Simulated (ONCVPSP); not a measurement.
# Building the ONCV potential for Ta (PBEsol, scalar-relativistic).

- Element: Ta
- Generator: ONCVPSP 4.0.1
- Type: optimised norm-conserving Vanderbilt (ONCV)
- Functional: PBEsol
- Relativity: scalar-relativistic
- Frozen core: [Kr] 4d10 4f14
- Valence charge: 13
- Reference configuration: 5s2 5p6 5d3 6s2
- Partial waves: 5s+6s: rc 1.40 bohr, ncon 4, nbas 8, qcut 8.7 1/bohr, 2 projectors; 5p: rc 1.55 bohr, ncon 4, nbas 9, qcut 7.3 1/bohr, 1 projector; 5d: rc 2.45 bohr, ncon 4, nbas 8, qcut 7.5 1/bohr, 3 projectors, debl 1.5 Ha
- Local potential: polynomial inside 1.20 bohr (lpopt 5, dvloc0 1 Ha)
- Core correction: Teter function, fcfact 2.25, rcfact 1.8

All-electron outer shells of the reference configuration (PBEsol, scalar-relativistic, ld1.x):

| shell | level (eV) | outermost node (bohr) | outermost maximum (bohr) |
| --- | --- | --- | --- |
| 5s | -73.03 | 0.54 | 0.98 |
| 5p | -39.42 | 0.58 | 1.13 |
| 4f | -24.73 | – | 0.44 |
| 6s | -5.47 | 1.32 | 2.78 |
| 5d | -3.62 | 0.65 | 1.58 |

Problem. Is a potential produced?

Solution. No. ONCVPSP 4.0.1 stopped with "ERROR pspot: first pseudo wave function has node, program will stop": the optimised pseudo-wave of the first projector has a node, so the radial equation cannot be inverted for a potential. It happened in the s channel.

The ONCVPSP run behind this lasted 0.22 s of wall time on one thread (processor not recorded).
